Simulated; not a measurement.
Reactions of `BC([SiH3])=CCl`.

Computed with an electronic-structure code on PBE0-D4/def2-TZVP structures; ΔE is electronic, products minus reactants. CCSD(T)/CBS adds triple-zeta CCSD(T) − MP2 to the extrapolated MP2 energy (def2 sets, frozen cores). This one scheme is used for every species, atoms too. Double bonds are as drawn, so ΔE can hold a change between cis and trans. DFT in def2-TZVPP. No spin–orbit coupling; open shells (•) take unrestricted orbitals. Spin–orbit coupling would lower the free atoms: a little for B, C, Cl, Si. Each species was taken in one conformer, which may not be the lowest.

```json
{"reaction": "`B/C([SiH3])=C\\Cl` + `NCS` → `BNCS` + `[SiH3]/C=C/Cl`", "r2SCAN-D4 (eV)": "-1.43", "PBE0-D4 (eV)": "-1.42", "PBE-D4 (eV)": "-1.42", "HF/CBS(def2) (eV)": "-1.43"}
{"reaction": "`B/C([SiH3])=C\\Cl` + `CCBSC` → `CCBS[SiH3]` + `B/C(C)=C/Cl`", "r2SCAN-D4 (eV)": "-0.81", "PBE0-D4 (eV)": "-0.82", "PBE-D4 (eV)": "-0.78", "HF/CBS(def2) (eV)": "-0.84"}
{"reaction": "`B/C([SiH3])=C\\Cl` + `N=CO` → `BOC=N` + `[SiH3]/C=C/Cl`", "r2SCAN-D4 (eV)": "-0.87", "PBE0-D4 (eV)": "-0.85", "PBE-D4 (eV)": "-0.82", "HF/CBS(def2) (eV)": "-1.09"}
{"reaction": "`B/C([SiH3])=C\\Cl` → B• + 2 C• + Cl• + 6 H• + Si•", "r2SCAN-D4 (eV)": "40.61", "PBE0-D4 (eV)": "40.55", "PBE-D4 (eV)": "41.05", "HF/CBS(def2) (eV)": "30.56"}
{"reaction": "`B/C([SiH3])=C\\Cl` → `ClBC1C[SiH2]1`", "r2SCAN-D4 (eV)": "-1.69", "PBE0-D4 (eV)": "-1.73", "PBE-D4 (eV)": "-1.66", "HF/CBS(def2) (eV)": "-1.20"}
{"reaction": "`B/C([SiH3])=C\\Cl` + CH₄ → `B/C(C)=C/Cl` + SiH₄", "r2SCAN-D4 (eV)": "0.30", "PBE0-D4 (eV)": "0.28", "PBE-D4 (eV)": "0.28", "HF/CBS(def2) (eV)": "0.26"}
{"reaction": "`B/C([SiH3])=C\\Cl` + `C=N` → `C=N/C([SiH3])=C\\Cl` + BH₃", "r2SCAN-D4 (eV)": "0.69", "PBE0-D4 (eV)": "0.69", "PBE-D4 (eV)": "0.69", "HF/CBS(def2) (eV)": "0.69"}
{"reaction": "`B/C([SiH3])=C\\Cl` + H₂O → `O/C([SiH3])=C\\Cl` + BH₃", "r2SCAN-D4 (eV)": "0.88", "PBE0-D4 (eV)": "0.90", "PBE-D4 (eV)": "0.89", "HF/CBS(def2) (eV)": "0.77"}
{"reaction": "`B/C([SiH3])=C\\Cl` → `B[C@H]1C[Si@H]1Cl`", "r2SCAN-D4 (eV)": "-1.53", "PBE0-D4 (eV)": "-1.57", "PBE-D4 (eV)": "-1.48", "HF/CBS(def2) (eV)": "-1.12"}
{"reaction": "`B/C([SiH3])=C\\Cl` + `C=CCO` → `B/C=C/CO` + `[SiH3]/C=C/Cl`", "r2SCAN-D4 (eV)": "-0.07", "PBE0-D4 (eV)": "-0.07", "PBE-D4 (eV)": "-0.05", "HF/CBS(def2) (eV)": "-0.16"}
```

Give the CCSD(T)/CBS values in the same order. (An estimate is asked.)

The calculation gave: -1.42, -0.80, -0.94, 40.21, -1.59, 0.30, 0.70, 0.95, -1.44, -0.06 eV.

Largest T1 diagnostic: 0.015, for `BOC=N`.

Wall-clock times of runs on species here (3 to 14 atoms): PBE-D4/def2-TZVPP single point (20 runs), 0.25 to 4 s each; PBE0-D4/def2-TZVPP single point (20 runs), 0.2 to 4.6 s each; r2SCAN-D4/def2-TZVPP single point (20 runs), 0.45 to 7 s each; PBE0-D4/def2-TZVP relaxation (20 runs), 0.8 s to 2.6 min each; CCSD(T)/def2-TZVPP single point (20 runs), 0.3 s to 15 min each; PBE0-D4/def2-TZVP vibrational analysis (14 runs), 0.8 s to 2.9 min each. They ran on 2 to 4 threads of various AMD EPYC, Arm Neoverse and Intel Xeon processors (where recorded). Some hosts were shared, and the program was a development build.
